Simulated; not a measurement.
CH4BCl3O, singlet, geometry from GFN2-xTB, with bond 8-5 at 1.4 times its length; SC-NEVPT2/STO-3G, CASSCF(2,2).

Here is a job for the program.
Input:
```yaml
crystal:
  periodic: [false, false, false]
  atoms:
    - {symbol: B, position_ang: [0.09412749, -0.11058458, 0.20944811]}
    - {symbol: Cl, position_ang: [-0.20603930, 1.57745301, 0.83275857]}
    - {symbol: Cl, position_ang: [1.68616030, -0.80274817, 0.72265436]}
    - {symbol: Cl, position_ang: [-1.31336422, -1.21535812, 0.32849034]}
    - {symbol: C, position_ang: [-0.71094612, 0.71006369, -2.17658330]}
    - {symbol: O, position_ang: [0.34024826, 0.08285766, -1.42654559]}
    - {symbol: H, position_ang: [-0.90307492, 1.71967135, -1.81197478]}
    - {symbol: H, position_ang: [-1.95654264, -0.14564934, -1.98047010]}
    - {symbol: H, position_ang: [-0.42683326, 0.72193973, -3.22723329]}
    - {symbol: H, position_ang: [1.16875368, 0.58033379, -1.52602104]}
basis:
  gaussian:
    orbitals: STO-3G
magnetization: {spin_polarized: false}
correlation: {method: sc_nevpt2, electrons: all, active_space: {window: {electrons: 2, orbitals: 2}}}
```

What does the program print? Leave out banner, timings and long lists.


```
Functional definition: HF
574 factors; integrals over basis functions are off by at most 4.9e-5 eV
mean field evaluation 1: about -40860.2829 eV, gradient 3.1e1 eV
mean field evaluation 2: about -40860.4921 eV, gradient 3.1e1 eV
mean field evaluation 4: about -40864.8541 eV, gradient 1.7e0 eV
mean field evaluation 8: about -40864.8676 eV, gradient 3.2e-4 eV
mean field -40864.86756046 eV, -1501.7561836449 hartree, gradient 3.4e-6 eV, S^2 0.000000; 0 other end points of the search recorded, 0 dependent functions left out
reference -40864.86756046 eV, -1501.7561836449 hartree; 37, 37 occupied and 9, 9 virtual orbitals, 574 factors
state -40865.92934596 eV, -1501.7952035422 hartree
state -40865.92934596 eV, -1501.7952035422 hartree; corrected -40869.88150294 eV, -1501.9404426323 hartree
Total energy: -40869.88150294 eV, -1501.9404426323 hartree
```
